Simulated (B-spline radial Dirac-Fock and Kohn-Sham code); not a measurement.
The computed values come from a B-spline atomic structure program: one-electron (LDA, Dirac) transition rates at Dirac-Fock energies. Free neutral atoms.

Problem. Order these holes by natural width, smallest first.
A. Cr L2 (2p1/2)
B. Rb L2 (2p1/2)
C. Kr M5 (3d5/2)
D. Cu L3 (2p3/2)
E. At M5 (3d5/2)

Solution. C (0.0833 eV), A (0.327 eV), D (0.632 eV), B (1.35 eV), E (2.97 eV).
